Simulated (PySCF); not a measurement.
PySCF input file for Zn(SMe)(SeH) (CH4SSeZn), SMILES C[S][Zn][SeH], PBE/def2-TZVP. The structure is a stationary point at PBE0-D3(BJ)/def2-SVP. The structure was generated by enumeration; whether it is a known compound was not checked. Other conformers were not sampled.

```python
import numpy as np
from pyscf import gto, scf, dft, lo
from pyscf.data import radii
from pyscf.prop.polarizability import rks as pol

mol = gto.M(
    atom='''
    Zn    0.00964555    0.09586468   -0.30077953
    S    -1.03132016   -0.10502056   -2.20064723
    C    -2.31405830   -1.33122099   -1.75377852
    H    -1.88101405   -2.29104032   -1.43973850
    H    -2.90721884   -1.50667547   -2.66218081
    H    -2.99113957   -0.95958698   -0.97213855
    Se    1.10750989    0.29832763    1.69814925
    H     0.22014226    1.40587752    2.09339634
    ''',
    basis='def2-TZVP',
    charge=0,
    spin=0,
    max_memory=1600,
    verbose=4,
)
mf = dft.RKS(mol, xc='pbe').density_fit(auxbasis='def2-universal-jkfit')
mf.grids.level = 3
mf.conv_tol = 1e-10
mf.max_cycle = 100
mf.kernel()
mf.analyze()

# [left out here: the lines that compute and print the populations, bond orders and multipoles]
```

It prints:

```
PySCF version 2.14.0

[INPUT] verbose = 4
[INPUT] num. atoms = 8
[INPUT] num. electrons = 90
[INPUT] charge = 0
[INPUT] spin (= nelec alpha-beta = 2S) = 0
[INPUT] symmetry False subgroup None
[INPUT] Mole.unit = angstrom
[INPUT] Symbol           X                Y                Z      unit          X                Y                Z       unit  Magmom
[INPUT]  1 Zn     0.009645550000   0.095864680000  -0.300779530000 AA    0.018227447821   0.181157990219  -0.568390935575 Bohr   0.0
[INPUT]  2 S     -1.031320160000  -0.105020560000  -2.200647230000 AA   -1.948912649143  -0.198460095848  -4.158620561483 Bohr   0.0
[INPUT]  3 C     -2.314058300000  -1.331220990000  -1.753778520000 AA   -4.372936423277  -2.515643082372  -3.314161085945 Bohr   0.0
[INPUT]  4 H     -1.881014050000  -2.291040320000  -1.439738500000 AA   -3.554601390959  -4.329438745136  -2.720711455992 Bohr   0.0
[INPUT]  5 H     -2.907218840000  -1.506675470000  -2.662180810000 AA   -5.493847391776  -2.847203996900  -5.030792624973 Bohr   0.0
[INPUT]  6 H     -2.991139570000  -0.959586980000  -0.972138550000 AA   -5.652434587649  -1.813356584898  -1.837075614632 Bohr   0.0
[INPUT]  7 Se     1.107509890000   0.298327630000   1.698149250000 AA    2.092890372347   0.563757516091   3.209037001136 Bohr   0.0
[INPUT]  8 H      0.220142260000   1.405877520000   2.093396340000 AA    0.416008579843   2.656723477483   3.955945752767 Bohr   0.0

nuclear repulsion = 560.958198375749
number of shells = 72
number of NR pGTOs = 339
number of NR cGTOs = 188
basis = def2-TZVP
ecp = {}


[settings echo left out]
init E= -4617.75269099032
  HOMO = -0.255902024390708  LUMO = -0.0732930192864183  gap/eV = 4.96904
cycle= 1 E= -4618.63219678573  delta_E= -0.88  |g|= 1.62  |ddm|= 2.44
  HOMO = -0.174801617157986  LUMO = -0.0884737248359544  gap/eV = 2.34910
cycle= 2 E= -4617.40863049896  delta_E= 1.22  |g|= 3.74  |ddm|= 2.74
  HOMO = -0.201108246377004  LUMO = -0.0597044679995564  gap/eV = 3.84779
cycle= 3 E= -4618.87508267625  delta_E= -1.47  |g|= 0.315  |ddm|= 2.24
  HOMO = -0.18959128490766  LUMO = -0.0672861588191373  gap/eV = 3.32809
cycle= 4 E= -4618.8697351899  delta_E= 0.00535  |g|= 0.267  |ddm|= 0.52
  HOMO = -0.213512857057834  LUMO = -0.0665844353690679  gap/eV = 3.99813
cycle= 5 E= -4618.89306922176  delta_E= -0.0233  |g|= 0.0458  |ddm|= 0.325
  HOMO = -0.208328207180445  LUMO = -0.0654778264761705  gap/eV = 3.88716
cycle= 6 E= -4618.89341452234  delta_E= -0.000345  |g|= 0.0172  |ddm|= 0.0529
  HOMO = -0.209691192986569  LUMO = -0.0657127156473423  gap/eV = 3.91785
cycle= 7 E= -4618.89349372136  delta_E= -7.92e-05  |g|= 0.00381  |ddm|= 0.0219
  HOMO = -0.209592340439302  LUMO = -0.0657356102927923  gap/eV = 3.91454
cycle= 8 E= -4618.8934982129  delta_E= -4.49e-06  |g|= 0.000611  |ddm|= 0.00425
  HOMO = -0.209527281691899  LUMO = -0.0657100465103711  gap/eV = 3.91347
cycle= 9 E= -4618.89349830328  delta_E= -9.04e-08  |g|= 0.000169  |ddm|= 0.000653
  HOMO = -0.20953311761602  LUMO = -0.0657126488606983  gap/eV = 3.91355
cycle= 10 E= -4618.89349831102  delta_E= -7.74e-09  |g|= 7.3e-05  |ddm|= 0.000203
  HOMO = -0.209533214999489  LUMO = -0.0657125082130658  gap/eV = 3.91356
cycle= 11 E= -4618.89349831247  delta_E= -1.45e-09  |g|= 1.73e-05  |ddm|= 6.95e-05
  HOMO = -0.209534300854704  LUMO = -0.065712300299882  gap/eV = 3.91360
cycle= 12 E= -4618.89349831256  delta_E= -8.91e-11  |g|= 6.35e-06  |ddm|= 1.94e-05
  HOMO = -0.209534589982671  LUMO = -0.0657126955217358  gap/eV = 3.91359
Extra cycle  E= -4618.89349831253  delta_E= 2.73e-11  |g|= 1.09e-05  |ddm|= 1.47e-05
converged SCF energy = -4618.89349831253
**** SCF Summaries ****
Total Energy =                       -4618.893498312533666
Nuclear Repulsion Energy =             560.958198375749248
One-electron Energy =                -7548.546738444120820
Two-electron Energy =                 2368.695041755838247
Two-electron Coulomb Energy =         2558.699379070489613
DFT Exchange-Correlation Energy =     -190.004337314651423
HOMO-LUMO gap [eV] =                     3.913593088304195
**** MO energy ****
MO #1   energy= -452.097912559835  occ= 2
MO #2   energy= -345.738435446482  occ= 2
MO #3   energy= -88.0357248918314  occ= 2
MO #4   energy= -57.4098610594861  occ= 2
MO #5   energy= -51.5585905649793  occ= 2
MO #6   energy= -51.5575548433395  occ= 2
MO #7   energy= -51.5557073083707  occ= 2
MO #8   energy= -41.6941898690911  occ= 2
MO #9   energy= -36.7616335102189  occ= 2
MO #10  energy= -36.7615184809934  occ= 2
MO #11  energy= -36.7599870545746  occ= 2
MO #12  energy= -9.9161119324354   occ= 2
MO #13  energy= -7.66143713605649  occ= 2
MO #14  energy= -7.54052079250366  occ= 2
MO #15  energy= -5.68304321157095  occ= 2
MO #16  energy= -5.67881223856401  occ= 2
MO #17  energy= -5.67417131555765  occ= 2
MO #18  energy= -5.5315436927411   occ= 2
MO #19  energy= -5.52804829152239  occ= 2
MO #20  energy= -5.52218733028881  occ= 2
MO #21  energy= -4.65656421042187  occ= 2
MO #22  energy= -3.08993707287674  occ= 2
[...]
pop of  0 Zn 3s           1.99926
pop of  0 Zn 4s           0.90264
pop of  0 Zn 5s           0.01329
pop of  0 Zn 6s           0.00125
pop of  0 Zn 2px          1.99996
pop of  0 Zn 2py          1.99996
pop of  0 Zn 2pz          1.99996
pop of  0 Zn 3px          1.99996
pop of  0 Zn 3py          1.99996
pop of  0 Zn 3pz          1.99995
pop of  0 Zn 4px          0.03108
pop of  0 Zn 4py          0.03643
pop of  0 Zn 4pz          0.02097
pop of  0 Zn 5px          0.00712
pop of  0 Zn 5py          0.00356
pop of  0 Zn 5pz          0.01382
pop of  0 Zn 6px          0.00051
pop of  0 Zn 6py          0.00060
pop of  0 Zn 6pz          0.00023
pop of  0 Zn 3dxy         1.99617
pop of  0 Zn 3dyz         1.99341
pop of  0 Zn 3dz^2        1.97743
pop of  0 Zn 3dxz         1.97392
pop of  0 Zn 3dx2-y2      1.99532
pop of  0 Zn 4dxy         0.00070
pop of  0 Zn 4dyz         0.00135
pop of  0 Zn 4dz^2        0.00172
pop of  0 Zn 4dxz         0.00165
pop of  0 Zn 4dx2-y2      0.00067
pop of  0 Zn 5dxy         0.00186
pop of  0 Zn 5dyz         0.00225
pop of  0 Zn 5dz^2        0.00207
pop of  0 Zn 5dxz         0.00205
pop of  0 Zn 5dx2-y2      0.00178
pop of  0 Zn 6dxy         0.00022
pop of  0 Zn 6dyz         0.00038
pop of  0 Zn 6dz^2        0.00055
pop of  0 Zn 6dxz         0.00057
pop of  0 Zn 6dx2-y2      0.00008
pop of  0 Zn 4f-3         0.00000
pop of  0 Zn 4f-2         0.00000
pop of  0 Zn 4f-1         0.00000
pop of  0 Zn 4f+0         0.00000
pop of  0 Zn 4f+1         0.00000
pop of  0 Zn 4f+2         0.00000
pop of  0 Zn 4f+3         0.00000
pop of  1 S 1s            1.99999
pop of  1 S 2s            1.99962
pop of  1 S 3s            1.80816
pop of  1 S 4s            0.00528
pop of  1 S 5s            0.00023
pop of  1 S 2px           1.99983
pop of  1 S 2py           1.99984
pop of  1 S 2pz           1.99984
pop of  1 S 3px           1.44678
pop of  1 S 3py           1.56950
pop of  1 S 3pz           1.62147
pop of  1 S 4px           0.00577
pop of  1 S 4py           0.00552
pop of  1 S 4pz           0.00245
pop of  1 S 5px           0.00050
pop of  1 S 5py           0.00033
pop of  1 S 5pz           0.00108
pop of  1 S 6px           0.00036
pop of  1 S 6py           0.00049
pop of  1 S 6pz           0.00017
pop of  1 S 3dxy          0.00502
pop of  1 S 3dyz          0.00618
pop of  1 S 3dz^2         0.01016
pop of  1 S 3dxz          0.00990
pop of  1 S 3dx2-y2       0.00222
pop of  1 S 4dxy          0.00030
pop of  1 S 4dyz          0.00066
pop of  1 S 4dz^2         0.00119
pop of  1 S 4dxz          0.00089
pop of  1 S 4dx2-y2       0.00028
pop of  1 S 4f-3          0.00026
pop of  1 S 4f-2          0.00038
pop of  1 S 4f-1          0.00015
pop of  1 S 4f+0          0.00023
pop of  1 S 4f+1          0.00056
pop of  1 S 4f+2          0.00021
pop of  1 S 4f+3          0.00032
pop of  2 C 1s            1.99985
pop of  2 C 2s            1.07729
pop of  2 C 3s            0.00259
pop of  2 C 4s            0.00208
pop of  2 C 5s            0.00013
pop of  2 C 2px           1.06935
pop of  2 C 2py           1.07708
pop of  2 C 2pz           1.15544
pop of  2 C 3px           0.00191
pop of  2 C 3py           0.00196
pop of  2 C 3pz           0.00216
pop of  2 C 4px           0.00042
pop of  2 C 4py           0.00038
pop of  2 C 4pz           0.00058
pop of  2 C 3dxy          0.00189
pop of  2 C 3dyz          0.00094
pop of  2 C 3dz^2         0.00093
pop of  2 C 3dxz          0.00128
pop of  2 C 3dx2-y2       0.00145
pop of  2 C 4dxy          0.00011
pop of  2 C 4dyz          0.00019
pop of  2 C 4dz^2         0.00006
pop of  2 C 4dxz          0.00038
pop of  2 C 4dx2-y2       0.00021
pop of  2 C 4f-3          0.00026
pop of  2 C 4f-2          0.00071
pop of  2 C 4f-1          0.00005
pop of  2 C 4f+0          0.00009
pop of  2 C 4f+1          0.00086
pop of  2 C 4f+2          0.00009
pop of  2 C 4f+3          0.00040
pop of  3 H 1s            0.86249
pop of  3 H 2s            0.00400
pop of  3 H 3s            0.00269
pop of  3 H 2px           0.00028
pop of  3 H 2py           0.00046
pop of  3 H 2pz           0.00007
pop of  4 H 1s            0.85214
pop of  4 H 2s            0.00442
pop of  4 H 3s            0.00269
pop of  4 H 2px           0.00020
pop of  4 H 2py           0.00006
pop of  4 H 2pz           0.00043
pop of  5 H 1s            0.86283
pop of  5 H 2s            0.00400
pop of  5 H 3s            0.00269
pop of  5 H 2px           0.00029
pop of  5 H 2py           0.00023
pop of  5 H 2pz           0.00031
pop of  6 Se 1s           1.99997
pop of  6 Se 2s           1.99959
pop of  6 Se 3s           1.99861
pop of  6 Se 4s           1.83701
pop of  6 Se 5s           0.00487
pop of  6 Se 6s           0.00162
pop of  6 Se 2px          1.99998
pop of  6 Se 2py          1.99998
pop of  6 Se 2pz          1.99998
pop of  6 Se 3px          1.99977
pop of  6 Se 3py          1.99976
pop of  6 Se 3pz          1.99976
pop of  6 Se 4px          1.62369
pop of  6 Se 4py          1.50194
pop of  6 Se 4pz          1.56625
pop of  6 Se 5px          0.00331
pop of  6 Se 5py          0.00606
pop of  6 Se 5pz          0.00380
pop of  6 Se 6px          0.00069
pop of  6 Se 6py          0.00032
pop of  6 Se 6pz          0.00123
pop of  6 Se 3dxy         1.99974
pop of  6 Se 3dyz         1.99977
pop of  6 Se 3dz^2        1.99976
pop of  6 Se 3dxz         1.99977
pop of  6 Se 3dx2-y2      1.99978
pop of  6 Se 4dxy         0.00707
pop of  6 Se 4dyz         0.00404
pop of  6 Se 4dz^2        0.00765
pop of  6 Se 4dxz         0.00925
pop of  6 Se 4dx2-y2      0.00429
pop of  6 Se 5dxy         0.00060
pop of  6 Se 5dyz         0.00151
pop of  6 Se 5dz^2        0.00136
pop of  6 Se 5dxz         0.00154
pop of  6 Se 5dx2-y2      0.00084
pop of  6 Se 6dxy         0.00005
pop of  6 Se 6dyz         0.00011
pop of  6 Se 6dz^2        0.00008
pop of  6 Se 6dxz         0.00007
pop of  6 Se 6dx2-y2      0.00003
pop of  6 Se 4f-3         0.00023
pop of  6 Se 4f-2         0.00047
pop of  6 Se 4f-1         0.00031
pop of  6 Se 4f+0         0.00048
pop of  6 Se 4f+1         0.00065
pop of  6 Se 4f+2         0.00029
pop of  6 Se 4f+3         0.00036
pop of  7 H 1s            0.90814
pop of  7 H 2s            0.00627
pop of  7 H 3s            0.00084
pop of  7 H 2px           0.00168
pop of  7 H 2py           0.00218
pop of  7 H 2pz           0.00074
 [note: PySCF takes these on meta-Lowdin orbitals]
 ** Mulliken atomic charges  **
charge of    0Zn =      1.01564
charge of    1S =     -0.50612
charge of    2C =     -0.40112
charge of    3H =      0.13000
charge of    4H =      0.14006
charge of    5H =      0.12966
charge of    6Se =     -0.58828
charge of    7H =      0.08016
Dipole moment(X, Y, Z, Debye): -1.28167, -0.60214,  0.34110
Mulliken charges [ 0.2485 -0.2079 -0.341   0.1445  0.144   0.144  -0.2594  0.1273] spin [0. 0. 0. 0. 0. 0. 0. 0.]
lowdin charges [-0.1783  0.2608 -0.5241  0.1127  0.1162  0.1125  0.0293  0.0709] spin [0. 0. 0. 0. 0. 0. 0. 0.]
meta_lowdin charges [ 1.0156 -0.5061 -0.4011  0.13    0.1401  0.1297 -0.5883  0.0802] spin [0. 0. 0. 0. 0. 0. 0. 0.]
IAO charges [ 1.1488 -0.552  -0.5122  0.1578  0.1692  0.1575 -0.6363  0.0672] spin [0. 0. 0. 0. 0. 0. 0. 0.]
bond order Zn1-S2: Mayer 1.165, Wiberg (Lowdin) 1.545
bond order Zn1-C3: Mayer 0.026, Wiberg (Lowdin) 0.187
bond order S2-C3: Mayer 1.017, Wiberg (Lowdin) 1.481
bond order C3-H4: Mayer 0.957, Wiberg (Lowdin) 0.937
bond order C3-H5: Mayer 0.950, Wiberg (Lowdin) 0.931
bond order C3-H6: Mayer 0.956, Wiberg (Lowdin) 0.937
bond order Zn1-Se7: Mayer 1.137, Wiberg (Lowdin) 1.695
bond order Zn1-H8: Mayer 0.015, Wiberg (Lowdin) 0.106
bond order Se7-H8: Mayer 0.949, Wiberg (Lowdin) 0.991
dipole / D [-1.2817 -0.6021  0.3411] traceless quadrupole (Buckingham) / D A [[ 3.265   2.0932 -1.6864]
 [ 2.0932  3.8962  4.4446]
 [-1.6864  4.4446 -7.1612]]
ESP charges [ 0.4636 -0.341  -0.262   0.1045  0.1735  0.0811 -0.3169  0.0972]
Isotropic polarizability 90.6138204959
Polarizability anisotropy 32.859816345
 [note: both in bohr^3. PySCF forms this anisotropy from the diagonal elements alone, so it depends on the axes; the off-diagonal elements are large here (xy 11.4, xz 27.5, yz 9.1) and the true, rotation-invariant anisotropy is much larger]
```

Self-consistency was reached.
